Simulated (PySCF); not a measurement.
Record of a relaxation.

Compound: C7H15NO.
Bonds: C1–C2, C2–C3, C3–C4, C4–N5, N5–C6, N5–C7, C7–C8, C7–O9 (double). Hydrogens: H10, H11, H12 on C1; H13, H14 on C2; H15, H16 on C3; H17, H18 on C4; H19, H20, H21 on C6; H22, H23, H24 on C8.

Method: PBE0-D3(BJ)/def2-SVP geometry optimisation, gas phase in PySCF 2.14.0; density fitting, grid level 1; the optimiser is geomeTRIC in internal coordinates, started from a GFN2-xTB structure with every atom displaced at random (about 0.01 Å). 6 of its 11 geometries are shown. The frame can shift and turn from step to step; on so coarse a grid that alone can change the energy by a few meV, and forces under 0.02 eV/Å are noise.

Step 0: E = -11020.9908 eV, largest atomic force 2.124 eV/Å
```
atom  x, y, z in Å  |  force x, y, z in eV/Å
C1     -3.276    0.643   -0.591   -0.797   0.770  -0.325
C2     -2.072   -0.177   -0.915    0.260   0.333   0.325
C3     -0.954    0.085    0.068    1.348  -0.274  -0.432
C4      0.334   -0.761   -0.250   -2.052   0.425   0.344
N5      1.404   -0.512    0.636    0.804   0.003   0.833
C6      1.369   -1.198    1.911   -0.330  -0.178  -0.688
C7      2.413    0.386    0.422    0.335   0.241   0.068
C8      2.398    1.122   -0.911   -0.952  -0.840   0.340
O9      3.282    0.588    1.258   -0.235   0.042  -0.405
H10    -3.056    1.726   -0.624    0.032  -0.093  -0.015
H11    -4.099    0.469   -1.302   -0.003  -0.019   0.032
H12    -3.662    0.440    0.408   -0.119  -0.153   0.384
H13    -1.751    0.066   -1.934    0.192  -0.147  -0.264
H14    -2.350   -1.229   -0.879    0.018  -0.564  -0.165
H15    -1.283   -0.154    1.086   -0.079   0.028   0.199
H16    -0.663    1.158    0.062   -0.168  -0.246   0.020
H17     0.608   -0.572   -1.280    0.259  -0.042  -0.521
H18     0.029   -1.817   -0.153    0.205  -0.091  -0.222
H19     0.497   -0.919    2.501   -0.418   0.140   0.189
H20     2.249   -0.932    2.469    0.674   0.130   0.321
H21     1.332   -2.281    1.738    0.051  -0.190   0.084
H22     3.189    1.832   -0.904    0.860   0.873   0.087
H23     2.570    0.432   -1.744   -0.039  -0.152  -0.146
H24     1.430    1.625   -1.076    0.152   0.005  -0.043
```

Step 2: E = -11021.1307 eV, largest atomic force 0.182 eV/Å
```
atom  x, y, z in Å  |  force x, y, z in eV/Å
C1     -3.371    0.641   -0.349   -0.001  -0.006   0.007
C2     -2.151   -0.173   -0.748    0.011   0.004   0.006
C3     -0.946    0.063    0.152   -0.054   0.005  -0.006
C4      0.290   -0.698   -0.311    0.085  -0.061   0.121
N5      1.453   -0.522    0.534    0.020   0.036  -0.178
C6      1.552   -1.339    1.718   -0.079  -0.037   0.035
C7      2.455    0.380    0.276   -0.070   0.072   0.080
C8      2.308    1.251   -0.955    0.034  -0.037  -0.007
O9      3.422    0.493    1.006    0.091   0.032  -0.008
H10    -3.158    1.721   -0.381   -0.003  -0.006  -0.001
H11    -4.221    0.448   -1.021   -0.009   0.005   0.004
H12    -3.696    0.400    0.676    0.003  -0.002  -0.001
H13    -1.874    0.062   -1.791   -0.005   0.004   0.001
H14    -2.403   -1.248   -0.742    0.008   0.001  -0.008
H15    -1.192   -0.232    1.187    0.002   0.015   0.006
H16    -0.715    1.142    0.192    0.023   0.001  -0.008
H17     0.537   -0.413   -1.344    0.007   0.000   0.011
H18     0.062   -1.778   -0.346   -0.013  -0.005  -0.019
H19     0.697   -1.172    2.396    0.012  -0.001  -0.010
H20     2.478   -1.072    2.241   -0.013   0.013  -0.020
H21     1.581   -2.411    1.460   -0.006  -0.004  -0.021
H22     3.098    2.009   -0.911   -0.022  -0.015   0.018
H23     2.445    0.666   -1.878   -0.022  -0.020   0.001
H24     1.328    1.746   -1.011    0.000   0.007  -0.004
```

Step 4: E = -11021.1330 eV, largest atomic force 0.061 eV/Å
```
atom  x, y, z in Å  |  force x, y, z in eV/Å
C1     -3.375    0.627   -0.329   -0.006  -0.005   0.001
C2     -2.153   -0.176   -0.745    0.002   0.002   0.007
C3     -0.943    0.065    0.146   -0.005  -0.008  -0.013
C4      0.295   -0.696   -0.317   -0.010   0.036   0.006
N5      1.454   -0.510    0.527   -0.009  -0.040  -0.040
C6      1.534   -1.333    1.709    0.038   0.005   0.010
C7      2.450    0.401    0.285    0.047  -0.030   0.023
C8      2.328    1.249   -0.964   -0.055  -0.020   0.008
O9      3.408    0.523    1.026   -0.012   0.015   0.017
H10    -3.170    1.709   -0.357    0.000  -0.001   0.000
H11    -4.233    0.433   -0.990    0.003  -0.001   0.002
H12    -3.684    0.379    0.700    0.001   0.000   0.001
H13    -1.889    0.065   -1.790   -0.002   0.011   0.001
H14    -2.398   -1.253   -0.741    0.005  -0.006  -0.005
H15    -1.184   -0.226    1.183   -0.003   0.011   0.009
H16    -0.710    1.143    0.181    0.006  -0.002  -0.012
H17     0.540   -0.411   -1.349    0.005   0.009  -0.021
H18     0.070   -1.777   -0.353    0.004   0.008   0.000
H19     0.670   -1.173    2.375   -0.005   0.006   0.001
H20     2.452   -1.067    2.246    0.004   0.000   0.008
H21     1.569   -2.404    1.442   -0.002   0.008   0.002
H22     3.118    2.007   -0.917    0.009   0.005   0.002
H23     2.478    0.643   -1.871   -0.009  -0.010   0.000
H24     1.350    1.746   -1.048   -0.005   0.006  -0.005
```

Step 6: E = -11021.1337 eV, largest atomic force 0.052 eV/Å
```
atom  x, y, z in Å  |  force x, y, z in eV/Å
C1     -3.371    0.630   -0.332    0.002  -0.005   0.006
C2     -2.149   -0.172   -0.748   -0.001  -0.007   0.000
C3     -0.939    0.066    0.143   -0.004  -0.004   0.004
C4      0.298   -0.700   -0.316   -0.012  -0.005   0.028
N5      1.457   -0.519    0.528    0.043  -0.007  -0.028
C6      1.545   -1.335    1.714   -0.031  -0.008  -0.001
C7      2.449    0.395    0.284   -0.017   0.017   0.005
C8      2.307    1.248   -0.960    0.021   0.002  -0.010
O9      3.411    0.521    1.019    0.003   0.015   0.005
H10    -3.166    1.712   -0.359   -0.001   0.003   0.000
H11    -4.228    0.436   -0.994    0.000  -0.002  -0.001
H12    -3.681    0.381    0.696    0.001   0.000   0.001
H13    -1.883    0.071   -1.793   -0.003   0.006   0.003
H14    -2.394   -1.249   -0.746    0.006   0.000  -0.008
H15    -1.182   -0.220    1.182    0.002   0.010   0.000
H16    -0.702    1.145    0.175    0.003  -0.001  -0.007
H17     0.544   -0.416   -1.350    0.002  -0.005   0.008
H18     0.069   -1.779   -0.352   -0.007  -0.003   0.000
H19     0.682   -1.171    2.381    0.001  -0.003   0.002
H20     2.463   -1.063    2.247   -0.002   0.000  -0.009
H21     1.580   -2.407    1.453    0.001  -0.001   0.002
H22     3.095    2.008   -0.922   -0.002  -0.008  -0.004
H23     2.446    0.643   -1.870   -0.004   0.007   0.000
H24     1.327    1.742   -1.030    0.001   0.001   0.004
```

Step 8: E = -11021.1349 eV, largest atomic force 0.033 eV/Å
```
atom  x, y, z in Å  |  force x, y, z in eV/Å
C1     -3.375    0.615   -0.312   -0.002  -0.002   0.001
C2     -2.149   -0.173   -0.744   -0.003  -0.002   0.003
C3     -0.934    0.073    0.138    0.010   0.002   0.003
C4      0.299   -0.700   -0.321   -0.011   0.009  -0.017
N5      1.461   -0.518    0.519    0.002  -0.032   0.004
C6      1.540   -1.331    1.708    0.016   0.011  -0.004
C7      2.447    0.405    0.282    0.001   0.016   0.014
C8      2.315    1.248   -0.970   -0.010  -0.011  -0.001
O9      3.397    0.545    1.029   -0.007  -0.005  -0.002
H10    -3.182    1.699   -0.335    0.000  -0.001   0.000
H11    -4.237    0.416   -0.966    0.001   0.000   0.001
H12    -3.672    0.357    0.718   -0.001   0.000   0.000
H13    -1.896    0.079   -1.790   -0.001   0.005   0.001
H14    -2.383   -1.252   -0.747    0.002  -0.001  -0.003
H15    -1.171   -0.202    1.180   -0.003   0.003   0.002
H16    -0.695    1.151    0.158   -0.001   0.000  -0.005
H17     0.543   -0.423   -1.357    0.003   0.001  -0.005
H18     0.066   -1.779   -0.350    0.002   0.002   0.003
H19     0.674   -1.165    2.370    0.000   0.003   0.002
H20     2.456   -1.058    2.245    0.002  -0.001   0.005
H21     1.575   -2.404    1.449   -0.001   0.001   0.000
H22     3.104    2.006   -0.933    0.005   0.000  -0.002
H23     2.457    0.636   -1.875   -0.004  -0.001  -0.003
H24     1.337    1.744   -1.050    0.000   0.002   0.004
```

Step 10: E = -11021.1357 eV, largest atomic force under 0.02 eV/Å
```
atom  x, y, z in Å  |  force x, y, z in eV/Å
C1     -3.377    0.602   -0.292    0.001   0.001   0.000
C2     -2.147   -0.171   -0.739   -0.001   0.001  -0.001
C3     -0.927    0.080    0.134    0.003   0.003   0.002
C4      0.300   -0.703   -0.324    0.003  -0.002  -0.010
N5      1.467   -0.524    0.510   -0.007  -0.001   0.007
C6      1.548   -1.328    1.705    0.006   0.003  -0.002
C7      2.444    0.410    0.274   -0.001   0.004   0.002
C8      2.306    1.248   -0.980    0.001  -0.004  -0.003
O9      3.392    0.560    1.023    0.000  -0.002   0.000
H10    -3.195    1.688   -0.310    0.000   0.000   0.001
H11    -4.243    0.398   -0.941    0.000   0.001   0.000
H12    -3.663    0.335    0.738    0.000   0.000   0.000
H13    -1.906    0.090   -1.785    0.000  -0.002   0.000
H14    -2.371   -1.253   -0.747   -0.001   0.000   0.002
H15    -1.159   -0.181    1.181   -0.001  -0.003  -0.001
H16    -0.684    1.157    0.139   -0.001   0.000   0.002
H17     0.542   -0.437   -1.363   -0.001   0.000  -0.001
H18     0.059   -1.781   -0.342    0.001   0.000   0.002
H19     0.684   -1.155    2.369    0.002   0.002   0.001
H20     2.466   -1.053    2.237    0.001  -0.001   0.001
H21     1.580   -2.402    1.454   -0.001   0.000   0.000
H22     3.102    2.000   -0.955    0.001  -0.001  -0.001
H23     2.430    0.633   -1.885   -0.003   0.000  -0.001
H24     1.331    1.752   -1.048    0.000   0.001   0.002
```

Q: Summarise the path.

A: The energy falls by 13.98 kJ/mol from step 0 to step 10; nine tenths of that is first reached at step 2. It rises by more than 0.2 meV at steps 3 and 5. The largest force goes from 2.124 to under 0.02 eV/Å. Among the bonds C3–C4 changes most, from 1.573 to 1.525 Å; the atoms move by 0.053 Å rms after alignment.

Q: Follow the three bonds and two angles with the largest change from start to end.

A: 
```tsv
step	E above end (kJ/mol)	largest force (eV/Å)	C3–C4 (Å)	C4–N5 (Å)	C8–H22 (Å)	C3–C4–H18 (°)	H17–C4–H18 (°)
0	13.98	2.124	1.573	1.411	1.063	105.7	108.7
1	2.14	0.448	1.524	1.452	1.102	109.4	105.6
2	0.49	0.182	1.523	1.448	1.096	109.3	105.7
3	0.61	0.205	1.525	1.445	1.094	109.4	105.6
4	0.26	0.061	1.525	1.445	1.095	109.4	105.6
5	0.39	0.119	1.525	1.446	1.096	109.5	105.6
6	0.19	0.052	1.525	1.445	1.096	109.4	105.6
7	0.14	0.037	1.525	1.445	1.096	109.4	105.6
8	0.08	0.033	1.525	1.445	1.096	109.4	105.5
9	0.02	0.023	1.525	1.445	1.096	109.3	105.5
10	0.00	under 0.02	1.525	1.445	1.096	109.3	105.5
```

The cost below is that of the whole optimisation. On one thread, AMD EPYC (x86_64), no GPU, shared host with 64 logical CPUs at a one-minute load of 60, this took 8.5 min and 0.88 GiB of memory at its peak.
